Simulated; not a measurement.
Reactions of `C[SiH]([AlH2])CF`.

Gas-phase electronic energies from the program, PBE0-D4/def2-TZVP geometries. CCSD(T)/CBS adds triple-zeta CCSD(T) − MP2 to the extrapolated MP2 energy (def2 sets, frozen cores). This one scheme is used for every species, atoms too. For atomizations the MP2-based limit and the directly extrapolated one differ by several kJ/mol either way, and by 10 to 25 for some Ge, Se and Sn compounds, so smaller differences from it don't rank the levels. DFT in def2-TZVPP. Open shells (•) are unrestricted, without spin–orbit coupling. Spin–orbit coupling would lower the free atoms: a little for Al, C, F, Si. One conformer a species, not always the lowest. Close contacts that the SMILES don't draw, and that count in the energies: Al···F 2.00 Å in `FC[S][AlH2]`; F···Al 2.07 Å in `C[CH]([AlH2])[SiH2]F`.

```
                                                           reaction  CCSD(T)/CBS(def2) (kcal/mol)
`C[SiH]([AlH2])CF` + `[OH][AlH2]` → `[AlH2][O][AlH2]` + `C[SiH2]CF`                         -40.3
                  `C[SiH]([AlH2])CF` → Al• + 2 C• + F• + 8 H• + Si•                             ?
                  `C[SiH]([AlH2])CF` + H₂ → `C[SiH](C)[AlH2]` + H–F                         -32.0
                `C[SiH]([AlH2])CF` + H₂S → `C[SiH](S)CF` + `[AlH3]`                             ?
       `C[SiH]([AlH2])CF` + CH₄ → `C[SiH](C)[AlH2]` + fluoromethane                          -2.0
                      `C[SiH]([AlH2])CF` → `[CH3][AlH][CH2][SiH2]F`                         -66.4
           `C[SiH]([AlH2])CF` + `FCS` → `FC[S][AlH2]` + `C[SiH2]CF`                         -31.1
                        `C[SiH]([AlH2])CF` → `C[CH]([AlH2])[SiH2]F`                         -53.7
                   `C[SiH]([AlH2])CF` → `[CH3][Al]([F])[CH2][SiH3]`                             ?
```

(1) Fill in the missing values. (An estimate is asked.)

Largest T1 diagnostic: 0.018, for Al•.

## Answers

(1) Computed: `C[SiH]([AlH2])CF` → Al• + 2 C• + F• + 8 H• + Si•: +1032.8 kcal/mol; `C[SiH]([AlH2])CF` + H₂S → `C[SiH](S)CF` + `[AlH3]`: -16.2 kcal/mol; `C[SiH]([AlH2])CF` → `[CH3][Al]([F])[CH2][SiH3]`: -80.2 kcal/mol.

Wall times of runs on species here (2 to 13 atoms): PBE0-D4/def2-TZVPP single point (17 runs), 0.05 to 6.5 s each; PBE0-D4/def2-TZVP relaxation (17 runs), 0.15 s to 5.7 min each; CCSD(T)/def2-TZVPP single point (17 runs), 0.1 s to 8.8 min each; PBE0-D4/def2-TZVP vibrational analysis (15 runs), 0.15 s to 3.6 min each. They ran on 2 to 4 threads of various AMD EPYC and Arm Neoverse processors (where recorded). Some hosts were shared, and the program was a development build.
